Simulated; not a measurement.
At4+, 81 electrons, occupied as [Xe] 4f14 5d10 6s1.75 6p1 5f0.25 (fractional occupations, a model configuration). All-electron calculation, Dirac Kohn-Sham, PW91, spin-unpolarised, spherical densities, finite nucleus; open shells are shared between the two j in proportion to 2j + 1; Fermi nuclear charge, rms radius 5.5391 fm. Program: a radial shooting solver on a logarithmic mesh with Libxc functionals.

Spin-orbit splittings of the eigenvalues, e(l+1/2) - e(l-1/2), with zeta = 2 splitting/(2l+1) and mean radii in bohr:

shell  occ.  splitting (eV)  zeta (eV)  <r> j=l-1/2  <r> j=l+1/2
2p        6            2600       1734      0.05196      0.06125
3p        6           586.2      390.8       0.1559       0.1728
3d       10           123.3      49.31       0.1498       0.1548
4p        6           146.4      97.61       0.3632       0.3982
4d       10           27.31      10.92       0.3999       0.4110
4f       14           6.500      1.857       0.4147       0.4206
5p        6           29.93      19.95       0.8337       0.9185
5d       10           4.003      1.601        1.089        1.123
5f     0.25          0.1824    0.05211        2.298        2.329
6p        1           4.709      3.139        2.032        2.226
6d        0          0.5272     0.2109        2.952        3.016
7p        0           1.434     0.9562        4.062        4.297

Timing: the run behind this needed 0.21 s (wall time) on one thread (processor not recorded).
